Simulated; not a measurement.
Reactions of `CS[SiH2]I`.

Calculated with an electronic-structure code (gas phase, PBE0-D4/def2-TZVP geometries, no zero-point term in ΔE). CCSD(T)/CBS adds triple-zeta CCSD(T) − MP2 to the extrapolated MP2 energy (def2 sets, frozen cores). This one scheme is used for every species. Functionals use def2-TZVPP. B3LYP here is the variant with VWN-RPA as its local correlation; programs differ in this. def2 core potentials past Kr. For I, Se outer-core shells are correlated without core-valence functions, which leaves a few kJ/mol of doubt a bond. Scalar relativity is left out up to krypton. One conformer a species, not always the lowest.

| reaction | B2PLYP (eV) | B3LYP-D4 (eV) | r2SCAN-D4 (eV) |
| --- | --- | --- | --- |
| `CS[SiH2]I` + `C[SiH]` → `[SiH3]I` + `C[Si]SC` | -0.75 | -0.72 | -0.79 |
| `CS[SiH2]I` + CH₃OH → `CO[SiH2]SC` + HI | -0.17 | -0.16 | -0.12 |
| `CS[SiH2]I` + HCl → `Cl[SiH2]I` + CH₃SH | -0.34 | -0.28 | -0.28 |
| `CS[SiH2]I` + SiH₄ → `CS[SiH2][SiH3]` + HI | 0.95 | 0.92 | 0.91 |
| `CS[SiH2]I` + H₂Se → `CS[SiH2][SeH]` + HI | 0.27 | 0.26 | 0.26 |
| `CS[SiH2]I` → HI + `CS[SiH]` | 2.45 | 2.45 | 2.65 |
| `CS[SiH2]I` + H₂O → `CS[SiH2]O` + HI | -0.15 | -0.11 | -0.09 |

Question: Give the CCSD(T)/CBS values in the same order. (Estimate.)

Answer: The calculation gave: -0.69, -0.08, -0.27, 0.98, 0.28, 2.60, -0.02 eV.

Largest T1 diagnostic: 0.016, for `CS[SiH]`.

Wall times of runs on species here: PBE0-D4/def2-TZVP vibrational analysis (14 runs), 0.8 s to 3 min each. They ran on 2 to 4 threads of various AMD EPYC, Arm Neoverse and Intel Xeon processors (where recorded), plus one NVIDIA H100 GPU for one of the runs. Some shared hosts and GPUs; development build.
